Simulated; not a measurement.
Reactions of Cl$_{2}$H$_{3}$SbSi, SMILES `[SiH3][Sb]([Cl])[Cl]`.

Isolated molecules relaxed with PBE0-D4/def2-TZVP; ΔE leaves out vibrations. CCSD(T)/CBS adds triple-zeta CCSD(T) − MP2 to the extrapolated MP2 energy (def2 sets, frozen cores). Functionals use def2-TZVPP. def2 core potentials past Kr. For Ge, Sb, Sn outer-core shells are correlated without core-valence functions, which leaves a few kJ/mol of doubt a bond. Scalar relativity is left out up to krypton. One conformer a species, not always the lowest.

```json
{"reaction": "`[SiH3][Sb]([Cl])[Cl]` + `[OH][SnH]([OH])[OH]` → `[SiH3][SbH][Cl]` + `[OH][Sn]([OH])([OH])[Cl]`", "CCSD/CBS(def2) (eV)": "-0.12", "PBE0-D4 (eV)": "-0.10", "CCSD(T)/CBS(def2) (eV)": "-0.11"}
{"reaction": "`[SiH3][Sb]([Cl])[Cl]` + `C[CH2][GeH2][Cl]` → `C[CH2][GeH2][SiH3]` + `[Cl][Sb]([Cl])[Cl]`", "CCSD/CBS(def2) (eV)": "0.10", "PBE0-D4 (eV)": "0.08", "CCSD(T)/CBS(def2) (eV)": "0.08"}
{"reaction": "`[SiH3][Sb]([Cl])[Cl]` + `CO[Si](O)([SiH3])Cl` → `C[O][Sb]([Cl])[Cl]` + `O[Si]([SiH3])([SiH3])Cl`", "CCSD/CBS(def2) (eV)": "1.03", "PBE0-D4 (eV)": "0.96", "CCSD(T)/CBS(def2) (eV)": "0.98"}
{"reaction": "`[SiH3][Sb]([Cl])[Cl]` + `OC(O)(F)[SiH3]` → `[SiH3][Sb]([SiH3])[Cl]` + `OC(O)(F)Cl`", "CCSD/CBS(def2) (eV)": "0.68", "PBE0-D4 (eV)": "0.53", "CCSD(T)/CBS(def2) (eV)": "0.66"}
```

Largest T1 diagnostic: 0.014, for `[OH][SnH]([OH])[OH]`.

Wall-clock times of runs on species here: PBE0-D4/def2-TZVP vibrational analysis (10 runs), 32 s to 7 min each. They ran on 2 to 4 threads of various AMD EPYC and Arm Neoverse processors (where recorded), plus one NVIDIA H100 GPU for one of the runs. Some shared hosts and GPUs; development build.
